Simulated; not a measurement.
A short molecular-dynamics run on trans-Cr(acnac)2 (C₁₀H₁₆CrN₂O₂).

```yaml
crystal:
  periodic: [false, false, false]
  atoms:
    - {symbol: Cr, position_ang: [-0.000234, 0.000203, -0.001093]}
    - {symbol: O, position_ang: [1.955149, 0.019189, -0.011428]}
    - {symbol: C, position_ang: [2.758518, 1.032353, -0.012411]}
    - {symbol: C, position_ang: [4.228042, 0.676985, -0.021053]}
    - {symbol: C, position_ang: [2.360697, 2.380000, -0.005872]}
    - {symbol: C, position_ang: [1.009466, 2.830160, 0.002839]}
    - {symbol: C, position_ang: [0.741893, 4.320299, 0.008287]}
    - {symbol: N, position_ang: [-0.021833, 1.994449, 0.005490]}
    - {symbol: H, position_ang: [4.885990, 1.565498, -0.025259]}
    - {symbol: H, position_ang: [4.464275, 0.054203, 0.866945]}
    - {symbol: H, position_ang: [4.453453, 0.053368, -0.911220]}
    - {symbol: H, position_ang: [3.149136, 3.144420, -0.007580]}
    - {symbol: H, position_ang: [1.674102, 4.914514, 0.012372]}
    - {symbol: H, position_ang: [0.145075, 4.603248, 0.900867]}
    - {symbol: H, position_ang: [0.148879, 4.610227, -0.884652]}
    - {symbol: H, position_ang: [-0.938039, 2.461946, 0.011780]}
    - {symbol: O, position_ang: [-1.955612, -0.019123, 0.008916]}
    - {symbol: C, position_ang: [-2.758736, -1.032507, 0.009014]}
    - {symbol: C, position_ang: [-4.228387, -0.677509, 0.016806]}
    - {symbol: C, position_ang: [-2.360629, -2.380081, 0.002764]}
    - {symbol: C, position_ang: [-1.009287, -2.829954, -0.004329]}
    - {symbol: C, position_ang: [-0.741394, -4.320032, -0.002349]}
    - {symbol: N, position_ang: [0.021759, -1.993962, -0.006773]}
    - {symbol: H, position_ang: [-4.886113, -1.566193, 0.015224]}
    - {symbol: H, position_ang: [-4.455499, -0.058898, 0.910071]}
    - {symbol: H, position_ang: [-4.463242, -0.049876, -0.868103]}
    - {symbol: H, position_ang: [-3.148919, -3.144661, 0.003508]}
    - {symbol: H, position_ang: [-1.672618, -4.914297, -0.045065]}
    - {symbol: H, position_ang: [-0.186197, -4.611448, 0.914288]}
    - {symbol: H, position_ang: [-0.107849, -4.601461, -0.869546]}
    - {symbol: H, position_ang: [0.938154, -2.461089, -0.012429]}
basis:
  gaussian: {orbitals: def2-SVP}
magnetization: {spin_polarized: true, initial_magnetization: 4}
hamiltonian: {xc: {name: PBE}}
md: {timestep: 2 fs, n_steps: 25, ensemble: nvt_nose_hoover, temperature: 500, initial_velocities: maxwell_boltzmann, seed: 65}
scf: {omitted_lower_state_checks: [starts]}
```

```sh
$ dft run in.yaml --threads 2 --pin off --events-out ev --progress --plain --max-ram 22528MiB --backend cuda --devices 0, --max-vram 18GiB
```

```json
{"step": "0", "time (fs)": "0.0", "potential energy (eV)": "-46086.2348", "kinetic (eV)": "1.8743", "T (K)": "500", "conserved (eV)": "-46084.3606"}
{"step": "1", "time (fs)": "2.0", "potential energy (eV)": "-46085.7910", "kinetic (eV)": "1.5324", "T (K)": "409", "conserved (eV)": "-46084.2587"}
{"step": "2", "time (fs)": "4.0", "potential energy (eV)": "-46085.5000", "kinetic (eV)": "1.2091", "T (K)": "323", "conserved (eV)": "-46084.2912"}
{"step": "3", "time (fs)": "6.0", "potential energy (eV)": "-46085.1983", "kinetic (eV)": "0.9166", "T (K)": "245", "conserved (eV)": "-46084.2825"}
{"step": "4", "time (fs)": "8.0", "potential energy (eV)": "-46085.0129", "kinetic (eV)": "0.7780", "T (K)": "208", "conserved (eV)": "-46084.2363"}
{"step": "5", "time (fs)": "10.0", "potential energy (eV)": "-46085.3803", "kinetic (eV)": "1.0631", "T (K)": "284", "conserved (eV)": "-46084.3197"}
{"step": "6", "time (fs)": "12.0", "potential energy (eV)": "-46085.4222", "kinetic (eV)": "1.1523", "T (K)": "307", "conserved (eV)": "-46084.2744"}
{"step": "7", "time (fs)": "14.0", "potential energy (eV)": "-46085.5102", "kinetic (eV)": "1.2209", "T (K)": "326", "conserved (eV)": "-46084.2961"}
{"step": "8", "time (fs)": "16.0", "potential energy (eV)": "-46085.4819", "kinetic (eV)": "1.1927", "T (K)": "318", "conserved (eV)": "-46084.2988"}
{"step": "9", "time (fs)": "18.0", "potential energy (eV)": "-46085.2770", "kinetic (eV)": "1.0240", "T (K)": "273", "conserved (eV)": "-46084.2654"}
{"step": "10", "time (fs)": "20.0", "potential energy (eV)": "-46085.3170", "kinetic (eV)": "1.0352", "T (K)": "276", "conserved (eV)": "-46084.2972"}
{"step": "11", "time (fs)": "22.0", "potential energy (eV)": "-46085.2651", "kinetic (eV)": "0.9986", "T (K)": "266", "conserved (eV)": "-46084.2852"}
{"step": "12", "time (fs)": "24.0", "potential energy (eV)": "-46085.1981", "kinetic (eV)": "0.9469", "T (K)": "253", "conserved (eV)": "-46084.2734"}
{"step": "13", "time (fs)": "26.0", "potential energy (eV)": "-46085.3164", "kinetic (eV)": "1.0364", "T (K)": "276", "conserved (eV)": "-46084.3064"}
{"step": "14", "time (fs)": "28.0", "potential energy (eV)": "-46085.2033", "kinetic (eV)": "0.9667", "T (K)": "258", "conserved (eV)": "-46084.2674"}
{"step": "15", "time (fs)": "30.0", "potential energy (eV)": "-46085.3283", "kinetic (eV)": "1.0649", "T (K)": "284", "conserved (eV)": "-46084.2991"}
{"step": "16", "time (fs)": "32.0", "potential energy (eV)": "-46085.3571", "kinetic (eV)": "1.0992", "T (K)": "293", "conserved (eV)": "-46084.2993"}
{"step": "17", "time (fs)": "34.0", "potential energy (eV)": "-46085.1962", "kinetic (eV)": "0.9713", "T (K)": "259", "conserved (eV)": "-46084.2721"}
{"step": "18", "time (fs)": "36.0", "potential energy (eV)": "-46085.2010", "kinetic (eV)": "0.9472", "T (K)": "253", "conserved (eV)": "-46084.3068"}
{"step": "19", "time (fs)": "38.0", "potential energy (eV)": "-46085.0043", "kinetic (eV)": "0.7994", "T (K)": "213", "conserved (eV)": "-46084.2634"}
{"step": "20", "time (fs)": "40.0", "potential energy (eV)": "-46085.0805", "kinetic (eV)": "0.8560", "T (K)": "228", "conserved (eV)": "-46084.2888"}
{"step": "21", "time (fs)": "42.0", "potential energy (eV)": "-46085.1579", "kinetic (eV)": "0.9402", "T (K)": "251", "conserved (eV)": "-46084.2885"}
{"step": "22", "time (fs)": "44.0", "potential energy (eV)": "-46085.1688", "kinetic (eV)": "0.9627", "T (K)": "257", "conserved (eV)": "-46084.2842"}
{"step": "23", "time (fs)": "46.0", "potential energy (eV)": "-46085.1878", "kinetic (eV)": "0.9815", "T (K)": "262", "conserved (eV)": "-46084.2923"}
{"step": "24", "time (fs)": "48.0", "potential energy (eV)": "-46085.1025", "kinetic (eV)": "0.9097", "T (K)": "243", "conserved (eV)": "-46084.2869"}
{"step": "25", "time (fs)": "50.0", "potential energy (eV)": "-46085.0190", "kinetic (eV)": "0.8442", "T (K)": "225", "conserved (eV)": "-46084.2767"}
```

Velocities are drawn at the set temperature; a run this short doesn't reach equilibrium. The conserved energy moves by 0.12 eV, a sign that the time step is too long.

Frames (Å, forces in eV/Å):

```xyz
31
time=0.0 fs
Cr    0.000    0.000   -0.001    0.000    0.000    0.000
O     1.955    0.019   -0.011    0.015   -0.009    0.000
C     2.759    1.032   -0.012    0.008   -0.001    0.000
C     4.228    0.677   -0.021    0.037   -0.008    0.000
C     2.361    2.380   -0.006    0.011    0.008    0.000
C     1.009    2.830    0.003   -0.002    0.016   -0.001
C     0.742    4.320    0.008   -0.006    0.032    0.000
N    -0.022    1.994    0.005    0.000    0.025    0.000
H     4.886    1.565   -0.025    0.004   -0.001    0.000
H     4.464    0.054    0.867    0.004    0.000   -0.001
H     4.453    0.053   -0.911    0.005    0.001    0.001
H     3.149    3.144   -0.008    0.004    0.002    0.000
H     1.674    4.915    0.012   -0.002    0.004    0.000
H     0.145    4.603    0.901    0.000    0.004   -0.001
H     0.149    4.610   -0.885    0.000    0.004    0.001
H    -0.938    2.462    0.012   -0.010    0.001    0.000
O    -1.956   -0.019    0.009   -0.015    0.008    0.000
C    -2.759   -1.033    0.009   -0.008    0.001    0.001
C    -4.228   -0.678    0.017   -0.036    0.008    0.001
C    -2.361   -2.380    0.003   -0.012   -0.008   -0.002
C    -1.009   -2.830   -0.004    0.002   -0.016    0.006
C    -0.741   -4.320   -0.002    0.006   -0.032   -0.002
N     0.022   -1.994   -0.007    0.000   -0.025   -0.003
H    -4.886   -1.566    0.015   -0.004    0.001    0.000
H    -4.455   -0.059    0.910   -0.005    0.000   -0.002
H    -4.463   -0.050   -0.868   -0.004   -0.001    0.001
H    -3.149   -3.145    0.004   -0.004   -0.002    0.000
H    -1.673   -4.914   -0.045    0.002   -0.004    0.000
H    -0.186   -4.611    0.914   -0.001   -0.004   -0.001
H    -0.108   -4.601   -0.870    0.000   -0.005    0.001
H     0.938   -2.461   -0.012    0.010   -0.002    0.001
31
time=8.0 fs
Cr    0.028    0.009    0.003   -0.597   -0.443    0.258
O     1.968   -0.005   -0.057   -0.013    0.633   -0.059
C     2.747    1.030   -0.047    0.296    0.465    0.786
C     4.197    0.690    0.056    1.907    0.188   -0.930
C     2.342    2.404   -0.021    2.328   -0.439   -1.495
C     1.024    2.765   -0.091   -2.357    2.426    1.391
C     0.721    4.314   -0.018    1.584   -0.418    1.002
N    -0.027    1.967    0.083   -0.352    1.253   -0.400
H     4.868    1.603    0.075   -0.559   -0.495    0.435
H     4.490   -0.036    0.878   -0.481    0.575   -0.520
H     4.529    0.224   -0.923   -0.321   -0.144    0.553
H     3.025    3.300   -0.248   -0.192   -1.628    0.618
H     1.697    4.893    0.020   -0.647   -0.424   -0.147
H     0.226    4.583    0.973    0.001   -0.339   -0.919
H     0.179    4.693   -0.886   -0.593    0.080   -0.298
H    -0.843    2.613    0.184   -0.018   -1.114   -0.138
O    -1.953   -0.043    0.070    1.256    0.534   -0.226
C    -2.715   -1.044   -0.011   -3.336   -0.244    1.136
C    -4.257   -0.669   -0.001    2.529    0.600   -1.381
C    -2.408   -2.427    0.008    1.397    1.237   -0.392
C    -1.036   -2.814    0.011    0.836    1.170    0.169
C    -0.770   -4.256   -0.045   -0.929   -1.244   -1.357
N     0.040   -1.977    0.060   -2.240   -0.320   -0.292
H    -4.802   -1.555    0.037   -1.509   -2.118   -0.113
H    -4.645   -0.027    0.775    0.306    0.746    0.924
H    -4.437   -0.157   -0.964   -0.230    0.060   -0.110
H    -3.177   -3.198   -0.129   -0.050    0.153    0.199
H    -1.721   -4.849   -0.009    0.568    0.092    0.191
H    -0.055   -4.587    0.675    0.736   -0.455    1.354
H    -0.274   -4.522   -0.998   -0.038    0.020   -0.367
H     0.913   -2.465   -0.074    0.718   -0.407    0.129
31
time=16.0 fs
Cr    0.049    0.014    0.010   -0.657   -0.616    0.374
O     1.981   -0.006   -0.105   -0.066    0.388    0.126
C     2.751    1.042   -0.047    0.475   -1.055    0.124
C     4.217    0.717    0.089   -0.026   -0.145    0.301
C     2.370    2.369   -0.096   -0.865    1.628   -1.053
C     0.957    2.804   -0.120    1.943   -0.022    1.176
C     0.738    4.278   -0.046   -0.337    0.792    0.460
N    -0.028    1.970    0.143   -1.453    0.368   -0.314
H     4.773    1.637    0.385    0.212   -0.431   -0.416
H     4.348   -0.057    0.887   -0.049    0.238   -0.222
H     4.535    0.235   -0.865    0.353    0.292    0.175
H     3.209    3.140   -0.276   -1.321   -0.895    0.455
H     1.702    4.843   -0.043   -0.425   -0.094    0.062
H     0.155    4.478    0.894    0.472    0.111   -0.163
H     0.076    4.701   -0.822    0.006   -0.120   -0.443
H    -0.999    2.395    0.305    1.424   -0.417   -0.408
O    -1.918   -0.056    0.122   -1.700   -1.226   -0.289
C    -2.802   -1.061    0.020    2.089    1.147    0.327
C    -4.245   -0.690   -0.051   -0.731    0.038   -0.496
C    -2.402   -2.414   -0.004   -0.249    1.648   -0.064
C    -1.030   -2.763    0.032   -0.894   -2.050   -0.150
C    -0.779   -4.252   -0.115   -0.300   -0.375    0.352
N     0.007   -1.981    0.111   -0.335    1.530   -0.189
H    -4.875   -1.607   -0.001    0.019    0.243    0.320
H    -4.530    0.055    0.733    0.075   -0.275   -0.216
H    -4.509   -0.250   -1.051    0.295    0.114    0.365
H    -3.190   -3.165   -0.147    0.214   -0.176    0.157
H    -1.690   -4.862    0.129    0.380    0.304   -0.276
H     0.009   -4.583    0.599    0.127   -0.010   -0.374
H    -0.493   -4.427   -1.176    0.150   -0.317    0.201
H     0.872   -2.469   -0.002    1.172   -0.617    0.094
31
time=24.0 fs
Cr    0.063    0.011    0.021   -0.724   -0.371    0.365
O     1.993    0.005   -0.147   -0.017   -0.697    0.447
C     2.770    1.023   -0.044   -0.681    0.953   -1.295
C     4.235    0.738    0.128   -0.583   -0.313    0.289
C     2.328    2.352   -0.210   -0.378   -0.446    0.737
C     0.963    2.834   -0.090    0.563   -2.043    0.397
C     0.732    4.274   -0.074   -1.075    0.871   -0.649
N    -0.032    1.974    0.178   -0.653   -0.053   -0.466
H     4.821    1.559    0.527    0.278    0.681    0.099
H     4.216   -0.048    0.874    0.461   -0.782    0.540
H     4.713    0.339   -0.770    0.121   -0.198   -0.494
H     3.199    2.998   -0.164   -0.115    1.081   -0.174
H     1.653    4.845   -0.096    0.542    0.488   -0.158
H     0.211    4.471    0.859   -0.375    0.503    0.696
H     0.028    4.606   -0.888    0.424   -0.100    0.242
H    -1.061    2.233    0.306    1.629    0.494   -0.289
O    -1.933   -0.101    0.165   -0.223    1.545    0.047
C    -2.811   -1.031    0.066    0.908   -0.488   -0.949
C    -4.252   -0.715   -0.117   -1.544    0.684    1.665
C    -2.399   -2.338   -0.020    0.352   -2.229    0.314
C    -1.051   -2.787    0.046    0.525    0.526   -0.409
C    -0.788   -4.260   -0.178    1.195   -0.267    0.680
N    -0.006   -1.959    0.149   -0.819   -0.339   -0.099
H    -4.993   -1.595    0.113    1.275    1.318   -0.486
H    -4.395    0.102    0.674   -0.483   -0.563   -0.737
H    -4.479   -0.234   -1.102    0.117   -0.263    0.221
H    -3.110   -3.175   -0.078   -0.334    0.249   -0.110
H    -1.633   -4.860    0.186   -0.189   -0.288    0.053
H     0.165   -4.600    0.385   -1.066    0.346   -0.715
H    -0.650   -4.478   -1.267    0.004    0.077    0.293
H     0.865   -2.466    0.188    0.868   -0.377   -0.054
31
time=32.0 fs
Cr    0.069    0.003    0.037   -1.208   -0.357    0.375
O     2.004   -0.004   -0.174    0.106   -0.116    0.397
C     2.767    1.034   -0.096    0.550   -0.062   -0.464
C     4.251    0.735    0.192   -0.255    0.046   -0.492
C     2.288    2.343   -0.291    0.447   -0.801    0.954
C     0.992    2.784   -0.037   -1.207    1.241   -0.573
C     0.700    4.319   -0.090   -0.002   -1.289   -0.596
N    -0.015    1.964    0.188   -1.444    0.911   -0.139
H     4.841    1.569    0.597   -0.216    0.370    0.336
H     4.308   -0.133    0.867   -0.039   -0.089    0.199
H     4.838    0.449   -0.706   -0.327   -0.167   -0.300
H     2.928    3.168   -0.170    1.885    1.115   -0.166
H     1.602    4.918   -0.213    0.603    0.161   -0.157
H     0.251    4.654    0.853   -0.546    0.075    0.163
H     0.053    4.520   -0.991    0.069    0.018    0.665
H    -0.927    2.501    0.246    0.783   -0.890    0.151
O    -1.955   -0.090    0.209    0.997    2.076   -0.021
C    -2.783   -1.026    0.069   -1.147   -0.544   -0.392
C    -4.274   -0.685   -0.137    0.218   -0.431    1.412
C    -2.385   -2.350   -0.021   -0.682   -1.343    0.127
C    -1.053   -2.805    0.040    0.957    0.313   -0.274
C    -0.793   -4.274   -0.220    1.053    0.139   -0.248
N    -0.014   -1.962    0.184   -0.287   -0.697   -0.010
H    -4.968   -1.546    0.129    0.613    0.625   -0.578
H    -4.556    0.159    0.523    0.075    0.094    0.108
H    -4.403   -0.303   -1.151   -0.249   -0.087   -0.648
H    -3.190   -3.104   -0.068    0.204   -0.028   -0.205
H    -1.554   -4.914    0.213   -0.425   -0.480    0.497
H     0.239   -4.597    0.080   -0.458    0.135    0.261
H    -0.805   -4.505   -1.308   -0.178    0.299   -0.097
H     0.886   -2.430    0.334    0.112   -0.237   -0.286
31
time=40.0 fs
Cr    0.060   -0.008    0.057   -1.083   -0.145    0.379
O     2.018   -0.018   -0.186    0.098    0.720    0.131
C     2.786    1.039   -0.169    0.124   -0.940    1.099
C     4.261    0.735    0.240   -0.301    0.340   -0.987
C     2.314    2.363   -0.319    0.173    0.489    0.803
C     0.982    2.785   -0.012    0.778    1.568   -1.172
C     0.687    4.327   -0.105    0.080   -0.320    0.050
N    -0.021    1.970    0.189   -0.634    0.399    0.168
H     4.683    1.644    0.756    0.067   -0.611   -0.425
H     4.385   -0.188    0.887   -0.488    0.718   -0.433
H     4.794    0.510   -0.734    0.120    0.272    0.705
H     2.998    3.232   -0.352    0.354   -0.529   -0.007
H     1.602    4.919   -0.365   -0.311   -0.242    0.336
H     0.140    4.818    0.761    0.627   -0.670   -0.260
H    -0.011    4.482   -0.953   -0.030   -0.093   -0.183
H    -0.856    2.565    0.303   -0.399   -0.789    0.197
O    -1.950   -0.014    0.250   -1.038   -1.721   -0.651
C    -2.792   -1.039    0.056    1.186    1.333    0.782
C    -4.271   -0.635   -0.129    1.910   -0.926   -1.406
C    -2.395   -2.416   -0.016   -0.413    2.119   -0.142
C    -1.021   -2.813    0.021   -1.345   -1.263    0.119
C    -0.787   -4.295   -0.266   -0.948    0.620    0.211
N    -0.022   -1.993    0.219    1.430    0.062   -0.017
H    -4.885   -1.492   -0.022   -1.141   -1.388    0.781
H    -4.664    0.216    0.387   -0.032    0.994    0.813
H    -4.399   -0.486   -1.214    0.105    0.588   -0.379
H    -3.230   -3.113   -0.175    0.341   -0.330   -0.022
H    -1.435   -4.984    0.323   -0.093    0.278   -0.135
H     0.229   -4.576   -0.064    1.216   -0.330   -0.011
H    -1.036   -4.402   -1.338    0.145   -0.395   -0.089
H     0.901   -2.473    0.309   -0.496    0.192   -0.256
31
time=50.0 fs
Cr    0.033   -0.025    0.089    0.018    0.263    0.314
O     2.036   -0.008   -0.193   -0.718   -0.362    0.171
C     2.806    1.012   -0.193   -0.989    1.787    0.554
C     4.230    0.771    0.230    1.233   -0.258    0.083
C     2.368    2.398   -0.301   -0.883   -1.417    0.182
C     0.995    2.863   -0.051   -0.082   -2.350   -0.204
C     0.674    4.296   -0.152    0.297    1.456    0.699
N    -0.037    1.992    0.194    1.099   -0.336   -0.019
H     4.630    1.625    0.851   -0.320   -0.501   -0.316
H     4.205   -0.165    0.871    0.300    0.613   -0.604
H     4.984    0.660   -0.620   -0.673   -0.194    0.532
H     3.243    3.020   -0.567   -0.645    0.679    0.363
H     1.589    4.896   -0.398   -0.464   -0.101    0.104
H     0.211    4.719    0.803    0.344   -0.386   -0.781
H    -0.061    4.396   -0.964   -0.242    0.336   -0.187
H    -1.016    2.250    0.491    1.238    0.688   -0.499
O    -1.981    0.010    0.273    0.915   -0.132   -0.077
C    -2.754   -0.992    0.081   -1.385   -1.429   -0.387
C    -4.231   -0.638   -0.172    1.842    0.543   -0.780
C    -2.414   -2.385   -0.020    1.835    0.561    0.018
C    -1.044   -2.863    0.009    0.480    1.668    0.208
C    -0.774   -4.306   -0.315   -1.756   -0.076    0.098
N     0.003   -2.039    0.253   -0.911   -0.663   -0.707
H    -4.881   -1.416    0.126   -1.146   -1.407    0.271
H    -4.504    0.262    0.351   -0.154    0.945    0.607
H    -4.336   -0.408   -1.255   -0.147   -0.162    0.047
H    -3.087   -3.205   -0.298   -0.732    0.463    0.129
H    -1.339   -4.947    0.409    0.363   -0.014   -0.199
H     0.267   -4.568   -0.354    1.122   -0.224    0.222
H    -1.200   -4.537   -1.315   -0.030   -0.019    0.017
H     0.892   -2.537    0.134    0.190    0.029    0.142
```

Hardware: 2 threads of AMD EPYC 7R13 on a shared host and a share (18 GiB) of an NVIDIA H100 80GB HBM3. Wall time 95 s, peak host memory 1.1 GiB.
